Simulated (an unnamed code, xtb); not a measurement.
# Isomers of C6H6BN in order of energy

4 gas-phase structures of C6H6BN, from a drawn sample of its isomers (lower ones may exist). Each was relaxed with GFN2-xTB:

A. `C#CBn1cccc1`, a singlet
B. `Bn1cccc1C#C`, a singlet
C. `Bn1ccc(C#C)c1`, a singlet
D. `C=CC#CC#CBN`, a singlet

Problem. Make a reasoned guess at their ranking by r2SCAN-D4/def2-SVP single-point energy.

Solution. Calculated order at r2SCAN-D4/def2-SVP: A (0.000), B (0.524), C (0.534), D (1.167) eV. Less than 1 kcal/mol parts B and C, so the order within that pair means little.

Energies above the lowest of each column, in eV; the last columns are at PBE-D3(BJ)/def2-SVP geometries and were run for some of them only (a dash: not run or not comparable):

```tsv
structure	GFN2-xTB	HF/STO-3G	r2SCAN-D4/def2-SVP	PBE-D3(BJ)/def2-SVP	CCSD(T)/def2-SVP + ΔMP2/def2-TZVPP
A	0.195	0.000	0.000	0.000	0.000
B	0.000	0.469	0.524	0.490	0.584
C	0.016	0.439	0.534	0.500	0.558
D	2.187	2.056	1.167	–	–
```

CCSD(T)/def2-SVP + ΔMP2/def2-TZVPP puts A lowest of those it was run on; GFN2-xTB picks B. CCSD(T)/def2-SVP + ΔMP2/def2-TZVPP orders those it was run on as A (0.000), C (0.558), B (0.584) eV. Less than 1 kcal/mol parts C and B, so the order within that pair means little. Flexible structures stand in one conformer each, not always the lowest. Frequencies (GFN2-xTB) were run for A, B, C alone. ΔMP2 is the change of the MP2 energy from the smaller to the larger basis.

Over these structures GFN2-xTB departs from r2SCAN-D4/def2-SVP by 0.564 eV on average once a common shift is removed. The r2SCAN-D4/def2-SVP energy: about 1.5 s on a shared host (unnamed code).

Hardware for the timed runs behind this: 4 threads of Arm Neoverse V2. The machines were shared, and the unnamed code was a development build.
